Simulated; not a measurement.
Input:

Input:
```yaml
crystal:
  periodic: [false, false, false]
  atoms:
    - {symbol: F, position_ang: [-1.05365653, 0.27416677, 0.14446237]}
    - {symbol: B, position_ang: [0.02191466, -0.42805586, -0.38515549]}
    - {symbol: O, position_ang: [1.04051336, 0.14212575, 0.17074480]}
basis:
  gaussian:
    orbitals: def2-TZVP
hamiltonian:
  xc: b3lyp
  dispersion: d3bj
magnetization: {spin_polarized: true, initial_magnetization: 2}
relax: {f_tol: 0.002, max_steps: 150}
```

Predict the final energy of this triplet state of FBO.

-199.94238 Eh (B3LYP-D3(BJ)/def2-TZVP). This is the relaxed, bent triplet, an excited state: the ground state of FBO is a linear closed-shell singlet. The basis has 93 functions.
